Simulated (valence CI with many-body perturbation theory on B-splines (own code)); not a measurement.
# Cm15+: calculated level list

Method: configuration interaction combined with many-body perturbation theory (CI+MBPT): three valence electrons over a frozen Dirac-Fock core [Xe] 4f14 5d10, radial functions for each j: 8 s, 8 p, 9 d, 9 f, 6 g, 3 h, 2 i, with the one-electron correlation potential Σ1 (screened to all orders), the two-electron term Σ2, the three-electron term Σ3, Breit, model QED; selected single and double excitations, second order for the rest (own B-spline code, finite nucleus).

No measured spectrum was set against this ion. As an estimate, terms of the open shell hold to a few per cent of their energy, and close levels can change places; configurations with another count of f electrons can be misplaced by thousands of cm⁻¹. Core correlation moves these levels by up to 15000 cm⁻¹, and in measured spectra 5 to 20 % of such shifts remained as error; rates that hang on mixing are uncertain with them. The lowest computed level is not the ground level that NIST lists (2F°5/2, for many ions itself from theory).

Levels 46 to 68 of 68, with energies above the lowest level, (6s^2 6p1/2) J=1/2. "Leading %" is the weight of the configuration and term that name the level; weights of strongly mixed levels are sums over their largest components and can fall short. In the jj column 3d3/2^4 stands for four electrons in 3d with j = 3/2. Lifetimes count E1, E2, E3, M1 and M2 decay at the calculated energies, and are blank where another channel may lead or the interval is too uncertain; long ones can be off by a factor of two.

| No. | Configuration | Term | J | E (cm⁻¹) | Leading % | Leading jj | Lifetime |
| --- | --- | --- | --- | --- | --- | --- | --- |
| 46 | 5f.6s.6p | 4D | 1/2 | 421780 | 92 | 5f5/2 6s 6p3/2 (92 %) | 157 ps |
| 47 | 5f.6s.6p | 4G | 11/2 | 429260 | 100 | 5f7/2 6s 6p3/2 (100 %) | 17.7 μs |
| 48 | 5f.6s.6p | 2F | 7/2 | 432260 | 43 | 5f7/2 6s 6p3/2 (97 %) | 587 ps |
| 49 | 5f.6s.6p | 2F | 5/2 | 434510 | 50 | 5f7/2 6s 6p3/2 (64 %) | 45.1 ps |
| 50 | 5f.6s.6p | 2G | 9/2 | 438190 | 74 | 5f7/2 6s 6p3/2 (64 %) | 1.17 ns |
| 51 | 5f.6s.6p | 2D | 3/2 | 449250 | 58 | 5f7/2 6s 6p3/2 (54 %) | 70.2 ps |
| 52 | 5f.6s.6p | 2F | 5/2 | 449690 | 56 | 5f5/2 6s 6p3/2 (63 %) | 25.6 ps |
| 53 | 5f.6s.6p | 2G | 7/2 | 450870 | 68 | 5f5/2 6s 6p3/2 (94 %) | 16.7 ps |
| 54 | 5f.6s.6p | 2D | 3/2 | 459570 | 97 | 5f5/2 6s 6p3/2 (63 %) | 23.9 ps |
| 55 | 5f.6s.6p | 2F | 7/2 | 462370 | 61 | 5f7/2 6s 6p3/2 (94 %) | 17.2 ps |
| 56 | 5f.6s.6p | 2G | 9/2 | 466350 | 84 | 5f7/2 6s 6p3/2 (97 %) | 16.8 ps |
| 57 | 5f.6s.6p | 2D | 5/2 | 471070 | 78 | 5f7/2 6s 6p3/2 (93 %) | 18.9 ps |
| 58 | 5f.6p2 | 2F° | 5/2 | 478780 | 35 | 5f5/2 6p1/2^2 (89 %) | 71.4 ps |
| 59 | 5f2.6p | 4I° | 9/2 | 492760 | 58 | 5f5/2^2 6p1/2 (98 %) | 178 ps |
| 60 | 5f.6p2 | 2F° | 7/2 | 498170 | 22 | 5f7/2 6p1/2^2 (78 %) | 74.6 ps |
| 61 | 5f2.6p | 4G° | 5/2 | 506540 | 59 | 5f5/2^2 6p1/2 (82 %) | 149 ps |
| 62 | 5f2.6p | 4H° | 7/2 | 507150 | 40 | 5f5/2^2 6p1/2 (77 %) | 136 ps |
| 63 | 5f2.6p | 2D° | 3/2 | 507770 | 42 | 5f5/2^2 6p1/2 (81 %) | 180 ps |
| 64 | 5f2.6p | 4I° | 11/2 | 513480 | 52 | 5f5/2 5f7/2 6p1/2 (98 %) | 170 ps |
| 65 | 5f2.6p | 2G° | 9/2 | 514460 | 26 | 5f5/2 5f7/2 6p1/2 (97 %) | 169 ps |
| 66 | 5f2.6p | 4G° | 7/2 | 516810 | 44 | 5f5/2 5f7/2 6p1/2 (93 %) | 163 ps |
| 67 | 5f2.6p | 4F° | 5/2 | 519200 | 33 | 5f5/2 5f7/2 6p1/2 (92 %) | 167 ps |
| 68 | 5f2.6p | 2H° | 9/2 | 521340 | 24 | 5f5/2 5f7/2 6p1/2 (84 %) | 180 ps |

The calculation behind this took 4.9 min of wall time on one thread of AMD EPYC 7R43 (Zen 3). The host was shared, so the time is rough.
